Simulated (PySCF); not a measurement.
C3H8BFO, SMILES B(CF)(C)OC. Atoms are numbered in the order given.

```xyz
14

C      2.4694     0.2547     0.1292
O      1.2504    -0.4300     0.3584
B      0.0202     0.0308    -0.0149
C     -0.2407     1.3970    -0.7622
C     -1.1679    -0.9557     0.3769
F     -2.4250    -0.4798    -0.0005
H      2.3289     1.2101    -0.4178
H      3.1487    -0.3965    -0.4593
H      2.9579     0.4699     1.1025
H      0.2796     1.4329    -1.7441
H     -1.3228     1.5415    -0.9408
H      0.1349     2.2656    -0.1792
H     -1.0048    -1.9566    -0.0915
H     -1.1665    -1.1389     1.4788
```
Charge 0, spin multiplicity 1.

Geometry optimised at PBE-D3(BJ)/def2-SVP. This is a generated structure with no PubChem entry under its InChIKey; it may be hypothetical. One conformer was computed; it need not be the lowest.

Level of theory: PBE-D3(BJ)/def2-SVP (PySCF).

Frequencies are harmonic and unscaled.

A small imaginary wavenumber (i) marks a very flat motion, where grid noise or a shallow saddle decides the sign.

**Question.** Give all harmonic wavenumbers and intensities. (The exact figures need the calculation; the answer reports its results.)

**Answer.** 
```json
[
 {"mode": "1", "ν (cm⁻¹)": "17i", "IR (km/mol)": "0.6", "moving atoms (share of kinetic energy)": "H 93 %"},
 {"mode": "2", "ν (cm⁻¹)": "40", "IR (km/mol)": "4.1", "moving atoms (share of kinetic energy)": "H 40 %, C 31 %, F 27 %"},
 {"mode": "3", "ν (cm⁻¹)": "67", "IR (km/mol)": "0.6", "moving atoms (share of kinetic energy)": "H 93 %"},
 {"mode": "4", "ν (cm⁻¹)": "161", "IR (km/mol)": "4.6", "moving atoms (share of kinetic energy)": "O 37 %, H 32 %, C 23 %"},
 {"mode": "5", "ν (cm⁻¹)": "183", "IR (km/mol)": "3.3", "moving atoms (share of kinetic energy)": "F 34 %, C 32 %, H 17 %, B 11 %"},
 {"mode": "6", "ν (cm⁻¹)": "251", "IR (km/mol)": "1.8", "moving atoms (share of kinetic energy)": "C 57 %, H 33 %"},
 {"mode": "7", "ν (cm⁻¹)": "381", "IR (km/mol)": "2.1", "moving atoms (share of kinetic energy)": "H 42 %, B 42 %, O 13 %"},
 {"mode": "8", "ν (cm⁻¹)": "387", "IR (km/mol)": "4.8", "moving atoms (share of kinetic energy)": "C 35 %, F 33 %, O 19 %, H 11 %"},
 {"mode": "9", "ν (cm⁻¹)": "466", "IR (km/mol)": "6.5", "moving atoms (share of kinetic energy)": "O 31 %, H 26 %, C 22 %, B 11 %, F 10 %"},
 {"mode": "10", "ν (cm⁻¹)": "642", "IR (km/mol)": "0.8", "moving atoms (share of kinetic energy)": "H 75 %, C 24 %"},
 {"mode": "11", "ν (cm⁻¹)": "685", "IR (km/mol)": "0.3", "moving atoms (share of kinetic energy)": "C 65 %, H 25 %, O 9 %"},
 {"mode": "12", "ν (cm⁻¹)": "811", "IR (km/mol)": "10.1", "moving atoms (share of kinetic energy)": "H 59 %, C 28 %, O 11 %"},
 {"mode": "13", "ν (cm⁻¹)": "914", "IR (km/mol)": "14.0", "moving atoms (share of kinetic energy)": "H 39 %, B 36 %, C 24 %"},
 {"mode": "14", "ν (cm⁻¹)": "1019", "IR (km/mol)": "28.0", "moving atoms (share of kinetic energy)": "C 45 %, F 18 %, B 14 %, O 13 %, H 10 %"},
 {"mode": "15", "ν (cm⁻¹)": "1059", "IR (km/mol)": "73.0", "moving atoms (share of kinetic energy)": "C 42 %, O 18 %, F 16 %, H 13 %, B 11 %"},
 {"mode": "16", "ν (cm⁻¹)": "1129", "IR (km/mol)": "29.5", "moving atoms (share of kinetic energy)": "H 57 %, B 24 %, C 14 %"},
 {"mode": "17", "ν (cm⁻¹)": "1141", "IR (km/mol)": "0.3", "moving atoms (share of kinetic energy)": "H 75 %, C 20 %"},
 {"mode": "18", "ν (cm⁻¹)": "1148", "IR (km/mol)": "38.2", "moving atoms (share of kinetic energy)": "H 57 %, B 24 %, C 12 %"},
 {"mode": "19", "ν (cm⁻¹)": "1198", "IR (km/mol)": "1.4", "moving atoms (share of kinetic energy)": "H 91 %"},
 {"mode": "20", "ν (cm⁻¹)": "1252", "IR (km/mol)": "87.4", "moving atoms (share of kinetic energy)": "H 65 %, C 23 %"},
 {"mode": "21", "ν (cm⁻¹)": "1297", "IR (km/mol)": "90.8", "moving atoms (share of kinetic energy)": "H 46 %, C 36 %, B 15 %"},
 {"mode": "22", "ν (cm⁻¹)": "1363", "IR (km/mol)": "186.3", "moving atoms (share of kinetic energy)": "H 52 %, B 22 %, C 15 %, O 11 %"},
 {"mode": "23", "ν (cm⁻¹)": "1376", "IR (km/mol)": "12.6", "moving atoms (share of kinetic energy)": "H 90 %"},
 {"mode": "24", "ν (cm⁻¹)": "1384", "IR (km/mol)": "5.2", "moving atoms (share of kinetic energy)": "H 88 %"},
 {"mode": "25", "ν (cm⁻¹)": "1399", "IR (km/mol)": "7.6", "moving atoms (share of kinetic energy)": "H 96 %"},
 {"mode": "26", "ν (cm⁻¹)": "1423", "IR (km/mol)": "6.6", "moving atoms (share of kinetic energy)": "H 96 %"},
 {"mode": "27", "ν (cm⁻¹)": "1423", "IR (km/mol)": "0.4", "moving atoms (share of kinetic energy)": "H 97 %"},
 {"mode": "28", "ν (cm⁻¹)": "1456", "IR (km/mol)": "99.5", "moving atoms (share of kinetic energy)": "H 51 %, B 27 %, O 18 %"},
 {"mode": "29", "ν (cm⁻¹)": "2925", "IR (km/mol)": "25.0", "moving atoms (share of kinetic energy)": "H 95 %"},
 {"mode": "30", "ν (cm⁻¹)": "2956", "IR (km/mol)": "51.4", "moving atoms (share of kinetic energy)": "H 98 %"},
 {"mode": "31", "ν (cm⁻¹)": "2966", "IR (km/mol)": "3.9", "moving atoms (share of kinetic energy)": "H 97 %"},
 {"mode": "32", "ν (cm⁻¹)": "2967", "IR (km/mol)": "25.8", "moving atoms (share of kinetic energy)": "H 91 %, C 9 %"},
 {"mode": "33", "ν (cm⁻¹)": "3040", "IR (km/mol)": "7.4", "moving atoms (share of kinetic energy)": "H 91 %, C 9 %"},
 {"mode": "34", "ν (cm⁻¹)": "3046", "IR (km/mol)": "17.1", "moving atoms (share of kinetic energy)": "H 90 %, C 10 %"},
 {"mode": "35", "ν (cm⁻¹)": "3051", "IR (km/mol)": "21.2", "moving atoms (share of kinetic energy)": "H 90 %, C 10 %"},
 {"mode": "36", "ν (cm⁻¹)": "3088", "IR (km/mol)": "3.7", "moving atoms (share of kinetic energy)": "H 91 %, C 9 %"}
]
```
